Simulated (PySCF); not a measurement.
H2BF, singlet, geometry from GFN2-xTB; BHANDHLYP/6-31+G*, TDA (PySCF).

A correct input:

PySCF was given this input:
```python
from pyscf import gto, scf, dft, tdscf

mol = gto.Mole()
mol.atom = '''
    B    -0.11223311   -0.35087262   -0.55582512
    H    -1.21072312   -0.37883335   -0.96259657
    H     0.80493127   -0.88978735   -1.04705370
    F     0.10743971    0.33588709    0.53208621
'''
mol.basis = '6-31+g*'
mol.verbose = 4
mol.build()

mf = dft.RKS(mol)
mf.xc = 'bhandhlyp'
mf.kernel()
td = mf.TDA()
td.nstates = 5
td.kernel()
td.analyze()
```

It converges to -125.87945 Eh.

Edit:
```diff
 td = mf.TDA()
-td.nstates = 5
+td.nstate = 5
 td.kernel()
```

Q: Predict the outcome of the edited job.

A: td.nstate is no attribute, so the default of three states ran. The run ends without an error and gives excitation energies of 6.61, 9.35, 9.75 eV, where the correct input gives 6.61, 9.35, 9.75, 10.34, 10.64 eV.

Edit:
```diff
 mf.kernel()
-td = mf.TDA()
+td = mf.TDDFT_TDA()
 td.nstates = 5
```

Q: What does the program do after this edit?

A: The class name is misspelt. The run stops with an error: `AttributeError: 'RKS' object has no attribute 'TDDFT_TDA'`.

Edit:
```diff
 mf.xc = 'bhandhlyp'
+mf.max_cycle = 2
 mf.kernel()
```

Q: What does the program do after this edit?

A: The response ran on an unconverged SCF. The run doesn't converge: `WARN: Ground state SCF is not converged`.
